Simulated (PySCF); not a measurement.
Compound: PtCpBr(PH3), C₅H₈BrPPt (singlet state).
Bonds: Pt1–C2, Pt1–C3, Pt1–C4, Pt1–C5, Pt1–C6, Pt1–Br12, Pt1–P13, C2–C3, C2–C6, C3–C4, C4–C5, C5–C6. Hydrogens: H7 on C2; H8 on C3; H9 on C4; H10 on C5; H11 on C6; H14, H15, H16 on P13.

Theory: PySCF, PBE0-D3(BJ)/def2-SVP geometry optimisation, gas phase, def2 core potentials past Kr.

Q: List the bond lengths, angles and torsions at this level.

A: 
| bond | length (bohr) |
| --- | --- |
| Pt1–C2 | 4.214 |
| Pt1–C3, Pt1–C4 | 4.927 |
| Pt1–C5 | 4.296 |
| Pt1–C6 | 4.192 |
| Pt1–Br12 | 4.637 |
| Pt1–P13 | 4.189 |
| C2–C3, C4–C5 | 2.768 |
| C2–C6 | 2.707 |
| C2–H7 and 4 like bonds | 2.058 |
| C3–C4 | 2.596 |
| C5–C6 | 2.678 |
| P13–H14, P13–H15, P13–H16 | 2.681 |

Bonds in one row agree within 0.02 bohr and their mean is given. A selection of angles:
| angle | degrees |
| --- | --- |
| C2–Pt1–C3 | 34.2 |
| C2–Pt1–C4 | 55.9 |
| C2–Pt1–C5 | 60.6 |
| C2–Pt1–C6 | 37.6 |
| C2–Pt1–Br12 | 160.9 |
| C2–Pt1–P13 | 110.1 |
| C3–Pt1–C4 | 30.5 |
| C3–Pt1–C6 | 57.6 |
| C3–Pt1–Br12 | 133.0 |
| C3–Pt1–P13 | 118.6 |
| C4–Pt1–Br12 | 106.6 |
| C4–Pt1–P13 | 144.4 |
| C5–Pt1–Br12 | 100.8 |
| C5–Pt1–P13 | 170.4 |
| C6–Pt1–Br12 | 129.1 |
| C6–Pt1–P13 | 134.3 |
| Br12–Pt1–P13 | 88.6 |
| Pt1–C2–C3 | 87.1 |
| Pt1–C2–C6 | 70.8 |
| Pt1–C2–H7 | 121.6 |
| C3–C2–C6 | 108.2 |
| C3–C2–H7 | 124.7 |
| Pt1–C3–C2 | 58.7 |
| Pt1–C3–C4 | 74.9 |
| Pt1–C3–H8 | 126.1 |
| C4–C3–H8 | 126.9 |
| Pt1–C5–C4 | 85.6 |
| Pt1–C5–C6 | 69.5 |
| Pt1–C5–H10 | 119.3 |
| Pt1–C6–C5 | 73.7 |
| Pt1–C6–H11 | 115.4 |
| C2–C6–C5 | 105.8 |
| Pt1–P13–H14 | 116.8 |
| Pt1–P13–H15 | 119.8 |
| H14–P13–H15 | 100.5 |
| H14–P13–H16 | 100.0 |

Torsions: C2–Pt1–C4–C3 -35° (synclinal); C2–Pt1–C5–C4 -72° (synclinal). The mirror-image conformer, all signs reversed, is as good.

The 5 C–Pt bonds span 2.218 Å (Pt1–C6) to 2.609 Å (Pt1–C4), a spread of 0.391 Å. P13 (phosphorus bonded to Pt and 3 H) is distorted tetrahedral (angles from 98.6° to 119.8°). Pt1 (platinum bonded to Br, 5 C and P) has angles from 30.5° to 170.4°. The C–C distances run from 1.374 Å (C3–C4) to 1.465 Å (C2–C3), a spread of 0.091 Å.

Point group: C1 (no symmetry element, even within 0.4 Å). PBE0-D3(BJ)/def2-SVP frequencies: not computed here.

Time: 6.0 min wall; peak memory 0.92 GiB. Hardware: Arm Neoverse V2, one thread, shared host with 96 logical CPUs at a one-minute load of 22. This is the geometry optimisation.
